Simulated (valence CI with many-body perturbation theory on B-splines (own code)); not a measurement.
**Hyperfine factors and g values of Pa59+**

Calculated by valence CI with perturbative core correlation (CI+MBPT): four valence electrons over a frozen Dirac-Fock core [Ar] 3d10, a basis of 11 s, 11 p, 9 d, 7 f, 5 g, 2 h, 1 i functions for each j, with the one-electron correlation potential Σ1 (screened to all orders), the two-electron term Σ2, the three-electron term Σ3, Breit, model QED; selected single and double excitations, second order for the rest (own B-spline code, finite nucleus).

No measured spectrum was set against this ion. As an estimate, large intervals hold to a few tenths of a per cent, small ones and those within an open d or f shell to about a per cent.

A/g_I is the dipole constant over the nuclear g factor μ/I (μ in nuclear magnetons, uniformly magnetised nucleus), B/Q the quadrupole constant per barn. Both hold the static response of the core; the bare values leave it out. Large factors of s and p1/2 electrons are usually good to 5 to 10 %; those of open d and f shells near neutrality can be off by tens of per cent, and small factors of p3/2, d and f electrons come from cancelling terms and can be off by a factor of two or in sign, in half-filled shells by more. B is blank for J = 1/2, where it vanishes, and for nearly pure S terms. Energies count from the lowest level. Levels with J = 0 are left out.

Levels are named by their leading jj configuration (3d3/2^4 stands for four electrons in 3d with j = 3/2), which in mixed levels can hold well under half, so a name can repeat and another be missing. Letters in brackets count levels of one name in rising energy.

```tsv
Level	E (× 10³ cm⁻¹)	g	A/g_I (MHz)	A/g_I bare	B/Q (MHz/b)	B/Q bare
(4s^2 4p1/2 4p3/2) J=1	2319.0	1.493	-274000	-269000	144000	140000
(4s^2 4p1/2 4p3/2) J=2	2364.7	1.164	542000	527000	270000	264000
(4s 4p1/2^2 4p3/2) J=2	3478.3	1.521	1340000	1310000	274000	267000
(4s 4p1/2^2 4p3/2) J=1	3635.0	1.104	-1050000	-1020000	164000	160000
(4s^2 4p1/2 4d3/2) J=2	4047.1	0.755	494000	483000	59300	58700
(4s^2 4p1/2 4d3/2) J=1	4254.8	0.844	-394000	-381000	28200	27900
(4s^2 4p1/2 4d5/2) J=2	4638.6	1.287	-239000	-231000	38000	37600
(4s^2 4p1/2 4d5/2) J=3	4649.4	1.108	319000	312000	41200	40800
(4s^2 4p3/2^2) J=2	4719.4	1.319	136000	131000	17000	16600
(4s 4p1/2^2 4d3/2) J=1	5219.7	0.456	-1170000	-1130000	25900	25700
(4s 4p1/2^2 4d3/2) J=2	5262.7	1.124	1280000	1240000	49500	49100
(4s 4p1/2 4p3/2^2) J=2 [a]	5749.7	1.551	850000	826000	55000	53600
(4s 4p1/2^2 4d5/2) J=3	5782.2	1.341	845000	823000	43600	43000
(4s 4p1/2 4p3/2^2) J=3	5848.6	1.320	1200000	1170000	7710	7620
(4s 4p1/2^2 4d5/2) J=2	5869.7	1.032	-776000	-753000	32100	31900
(4s 4p1/2 4p3/2^2) J=1 [a]	5995.0	1.299	1370000	1330000	-203000	-197000
(4s 4p1/2 4p3/2^2) J=2 [b]	6009.3	1.084	-8920	-9260	-26800	-26300
(4s 4p1/2 4p3/2^2) J=1 [b]	6025.3	1.343	483000	469000	152000	148000
(4s^2 4p1/2 4f5/2) J=3	6500.6	0.818	300000	294000	17000	15300
(4s^2 4p3/2 4d3/2) J=2	6542.2	1.051	70500	68900	-9950	-9670
(4s^2 4p3/2 4d3/2) J=3	6559.9	1.083	112000	109000	319000	312000
(4s^2 4p3/2 4d3/2) J=1	6563.2	1.100	120000	117000	-134000	-131000
(4s^2 4p1/2 4f5/2) J=2	6567.8	0.876	-283000	-273000	6750	5610
(4s^2 4p1/2 4f7/2) J=3	6689.7	1.196	-197000	-191000	7600	5530
(4s^2 4p1/2 4f7/2) J=4	6692.5	1.079	230000	225000	6250	3950
(4s^2 4p3/2 4d5/2) J=4	6916.0	1.242	67100	65600	347000	338000
(4s^2 4p3/2 4d5/2) J=2	6974.3	1.230	50100	49800	-189000	-184000
(4s^2 4p3/2 4d5/2) J=3	7103.9	1.206	72700	71300	-10900	-10100
(4s^2 4p3/2 4d5/2) J=1	7140.4	1.070	-32800	-28800	45000	44000
(4p1/2^2 4p3/2^2) J=2	7159.5	1.304	159000	154000	22700	22200
(4s 4p1/2 4p3/2 4d3/2) J=1 [a]	7441.2	1.128	494000	481000	-134000	-131000
(4s 4p1/2 4p3/2 4d3/2) J=2 [a]	7447.0	1.080	398000	387000	-54000	-52600
(4s 4p1/2 4p3/2 4d3/2) J=3 [a]	7477.9	1.130	745000	725000	92600	90600
(4s 4p1/2 4p3/2 4d3/2) J=4	7569.1	1.159	911000	887000	275000	269000
```

(1) Take the isotope of mass number 231, with I = 3/2, μ = 1.99 μN and Q = -1.72 b. What is the hyperfine structure of (4s 4p1/2^2 4p3/2) J=2?

Results:

(1) From the table A = 1780000 MHz, B = -472000 MHz. Shifts from the centre of gravity in MHz: F = 1/2: -8420000, F = 3/2: -5340000, F = 5/2: -595000, F = 7/2: 5220000.

Run time: the run behind this took 3 min on one thread of Intel Xeon Platinum 8559C (Emerald Rapids). The host was shared with other jobs.
